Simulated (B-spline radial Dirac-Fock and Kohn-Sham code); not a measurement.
**Auger decay of the M4 hole in Lr³⁺**

System: lawrencium as Lr³⁺, [Rn] 5f14.

The computed values come from an atomic code on a B-spline grid: independent-particle rates on relativistic LDA orbitals of the hole state (multipoles up to L = 3, Coulomb Auger matrix elements, transition energies from Dirac-Fock). Kinetic energies are configuration averages from the vacuum level; the two-hole energies are estimated from single-hole states.

```
transition  kinetic energy (eV)  width (meV)  share (%)
   M4-M5O4                62.18          213        4.3
   M4-M5O6                234.2          258        5.3
   M4-N3N4               2384.5          203        4.1
   M4-N4N4               2714.9          193        3.9
   M4-N4N5               2792.6          371        7.6
   M4-N4N6               3232.0          243        5.0
   M4-N4N7               3249.6          282        5.8
   M4-N5N6               3306.8          300        6.1
   M4-N6N6               3742.8          297        6.1
   M4-N6N7               3762.9          843       17.2
```

The listed channels hold 65 % of the non-radiative rate. Summed by principal shells, of 4.90 eV in all: MNN 67.5 %, MNO 19.4 %, MMO 10.8 %, MOO 1.4 %, MNP 0.6 %, MMP 0.2 %.
